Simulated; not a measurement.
Reaction (redistribution): `BC(=C)O[SiH2]F` + `[GeH3][C]#[C][GeH3]` → `F[SiH2]C#[C][GeH3]` + `BC(=C)[O][GeH3]`

Program: an electronic-structure code. Geometries: PBE0-D4/def2-TZVP. ΔE: electronic, gas phase. CCSD(T)/CBS is the MP2 limit (def2-TZVPP, def2-QZVPP) plus CCSD(T) − MP2 in def2-TZVPP, frozen cores. DFT in def2-TZVPP. For Ge outer-core shells are correlated without core-valence functions, which leaves a few kJ/mol of doubt a bond. Scalar relativity is left out up to krypton. One conformer a species, not always the lowest.

```csv
level,ΔE (kJ/mol),difference from CCSD(T)/CBS
PBE0-D4,55.4,-3.1
ωB97X-V,56.7,-1.8
B2PLYP,55.9,-2.6
HF/def2-TZVPP,63.9,5.4
MP2/def2-TZVPP,59.3,0.8
CCSD/def2-TZVPP,61.5,3.0
HF/def2-QZVPP,64.1,5.6
MP2/def2-QZVPP,58.9,0.4
MP2/CBS(def2),58.5,0.0
CCSD/CBS(def2),60.7,2.2
CCSD(T)/CBS,58.5,0
```

Largest T1 diagnostic among the species: 0.013.

In def2-TZVPP, CCSD(T) changes the Hartree–Fock value by −4.6 kJ/mol (the triples alone add −2.2 kJ/mol) and MP2 changes it by −4.6 kJ/mol. From PBE to PBE0 (25 % exact exchange), in def2-TZVPP and without D4, ΔE moves by +6.2 kJ/mol.

CCSD(T)/CBS has its own doubt, a few kJ/mol and more with outer-core shells, so smaller differences from it don't rank the levels.

Wall-clock times of runs on species here (10 to 12 atoms): PBE0-D4/def2-TZVPP single point (4 runs), 2.9 to 8.5 s each; PBE0-D4/def2-TZVP vibrational analysis (2 runs), 2.3 to 9 min each. They ran on 2 to 4 threads of Arm Neoverse V2 or Intel Xeon Platinum 8488C (where recorded). Some hosts were shared, so the times are rough. The program was a development build.
